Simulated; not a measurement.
`[OH][Al]1[CH2][SiH]1O` + H₂ → `O[SiH]1[CH2][AlH]1` + H₂O at 298.15 K and 1 bar (hydrogenolysis of the Al–O bond).

Calculated with an electronic-structure code (gas phase, PBE0-D4/def2-TZVP geometries, no zero-point term in ΔE). CCSD(T)/CBS is the MP2 limit (def2-TZVPP, def2-QZVPP) plus CCSD(T) − MP2 in def2-TZVPP, frozen cores. This one scheme is used for every species. Each species was taken in one conformer, which may not be the lowest.

```json
{"species": "`[OH][Al]1[CH2][SiH]1O`", "CCSD(T)/CBS energy (Eh)": "-722.56271", "H − E (kJ/mol)": "184.9", "S (J/(mol·K))": "363.3"}
{"species": "H₂", "CCSD(T)/CBS energy (Eh)": "-1.17544", "H − E (kJ/mol)": "35.1", "S (J/(mol·K))": "130.4"}
{"species": "`O[SiH]1[CH2][AlH]1`", "CCSD(T)/CBS energy (Eh)": "-647.31415", "H − E (kJ/mol)": "161.7", "S (J/(mol·K))": "343.8"}
{"species": "H₂O", "CCSD(T)/CBS energy (Eh)": "-76.37941", "H − E (kJ/mol)": "66.4", "S (J/(mol·K))": "188.7"}
```

H − E and S are ideal-gas, rigid-rotor, harmonic terms from PBE0-D4/def2-TZVP, for one conformer and one mirror image of each species. For small species the MP2-based limit differs from directly extrapolated CCSD(T) by up to some mEh (0.8 for H₂); such offsets cancel only in part. 1 Eh = 2625.50 kJ/mol, R = 8.31446 J/(mol·K).

**Question.** By hand: ΔE, ΔH, ΔS and ΔG.

**Answer.** ΔE = (-647.31415) + (-76.37941) − (-722.56271) − (-1.17544) = 0.04459 Eh = 117.1 kJ/mol. Δ(H − E) = 161.7 + 66.4 − 184.9 − 35.1 = 8.1, so ΔH = 125.2 kJ/mol. ΔS = 343.8 + 188.7 − 363.3 − 130.4 = 38.8 J/(mol·K). ΔG = 125.2 − 298.15 × (38.8)/1000 = 113.6 kJ/mol.

**Question.** By hand: the equilibrium constant, and the temperature at which ΔG would vanish if ΔH and ΔS stayed fixed.

**Answer.** log₁₀ K = −ΔG/(RT ln 10) = -19.9. ΔG = 0 at ΔH/ΔS = 3227 K, far beyond where these terms or the molecules hold.

ΔH outweighs TΔS. A doubt of 5 kJ/mol in ΔE shifts log₁₀ K by 0.9 here. Other conformers and mirror images would add mixing entropy, several J/(mol·K) or more a flexible species. Modes under 60 cm⁻¹, often nearly free rotors, make the harmonic entropy too high. These are equilibria of isolated gas molecules and say nothing of rates. Largest T1 diagnostic: 0.014 (customary marks: 0.02 for closed shells, 0.045 for open ones).

Wall times of runs on species here (2 to 10 atoms): CCSD(T)/def2-QZVPP single point (2 runs), 0.15 to 1.4 s each on 2 threads; PBE0-D4/def2-TZVPP single point (4 runs), 0.05 to 3.4 s each on 2 to 4 threads; PBE0-D4/def2-TZVP relaxation (4 runs), 0.15 to 83 s each on 2 to 4 threads; CCSD(T)/def2-TZVPP single point (4 runs), 0.1 to 50 s each on 2 to 4 threads; MP2/def2-QZVPP single point (2 runs), 11 to 20 s each on 2 to 4 threads; PBE0-D4/def2-TZVP vibrational analysis (4 runs), 0.15 s to 1.7 min each on 2 to 4 threads. They ran on Intel Xeon 6975P-C or Intel Xeon Platinum 8488C (where recorded). Some hosts were shared with other jobs. The program was a development build.
